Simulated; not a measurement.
Reactions of `BN([SiH2][SiH3])[SiH2]Cl`.

Isolated molecules relaxed with PBE0-D4/def2-TZVP; ΔE leaves out vibrations. CBS: MP2 limit from def2 TZ/QZ plus the TZ coupled-cluster correction, frozen cores. This one scheme is used for every species. DFT in def2-TZVPP. Elements past krypton have def2 core potentials. For As, Ga, Te outer-core shells are correlated without core-valence functions, which leaves a few kJ/mol of doubt a bond. Scalar relativity is left out up to krypton. One conformer a species, not always the lowest.

| reaction | CCSD(T)/CBS(def2) (kJ/mol) |
| --- | --- |
| `BN([SiH2][SiH3])[SiH2]Cl` + `BC=C` → `BC(=C)[SiH2][SiH3]` + `BN[SiH2]Cl` | 41 |
| `BN([SiH2][SiH3])[SiH2]Cl` + `[SH][GaH2]` → `[SiH3][SiH2][S][GaH2]` + `BN[SiH2]Cl` | -21 |
| `BN([SiH2][SiH3])[SiH2]Cl` + `[OH][Ga]([OH])[SH]` → `[OH][Ga]([SH])[O][SiH3]` + `BN([SiH3])[SiH2]Cl` | -100 |
| `BN([SiH2][SiH3])[SiH2]Cl` + H₂ → `BN([SiH3])[SiH2][SiH3]` + HCl | ? |
| `BN([SiH2][SiH3])[SiH2]Cl` + CH₃OH → `CO[SiH2][SiH3]` + `BN[SiH2]Cl` | -42 |
| `BN([SiH2][SiH3])[SiH2]Cl` + `F[Si](S)(Cl)Cl` → `F[Si](Cl)(Cl)S[SiH2]Cl` + `BN[SiH2][SiH3]` | -8 |
| `BN([SiH2][SiH3])[SiH2]Cl` + `NBF` → `NB(F)[SiH2]Cl` + `BN[SiH2][SiH3]` | ? |
| `BN([SiH2][SiH3])[SiH2]Cl` + `N[AsH2]` → `B[AsH]N` + `[SiH3][SiH2]N[SiH2]Cl` | 103 |
| `BN([SiH2][SiH3])[SiH2]Cl` + `CC[TeH]` → `CC[Te][SiH3]` + `BN([SiH3])[SiH2]Cl` | ? |
| `BN([SiH2][SiH3])[SiH2]Cl` + NH₃ → `BN` + `[SiH3][SiH2]N[SiH2]Cl` | -20 |

Fill in the missing values. (Estimate.)

The program gave: `BN([SiH2][SiH3])[SiH2]Cl` + H₂ → `BN([SiH3])[SiH2][SiH3]` + HCl: +88.5 kJ/mol; `BN([SiH2][SiH3])[SiH2]Cl` + `NBF` → `NB(F)[SiH2]Cl` + `BN[SiH2][SiH3]`: +75.5 kJ/mol; `BN([SiH2][SiH3])[SiH2]Cl` + `CC[TeH]` → `CC[Te][SiH3]` + `BN([SiH3])[SiH2]Cl`: -61.0 kJ/mol.

Largest T1 diagnostic: 0.014, for `B[AsH]N`.

Wall-clock times of runs on species here (2 to 15 atoms): PBE0-D4/def2-TZVPP single point (26 runs), 0.05 to 9 s each on 2 to 4 threads, plus one NVIDIA H100 GPU for 2 of the runs; PBE0-D4/def2-TZVP vibrational analysis (20 runs), 0.15 s to 6.3 min each on 2 to 4 threads. They ran on various AMD EPYC, Arm Neoverse and Intel Xeon processors (where recorded). Some hosts and some GPUs were shared, and the program was a development build.
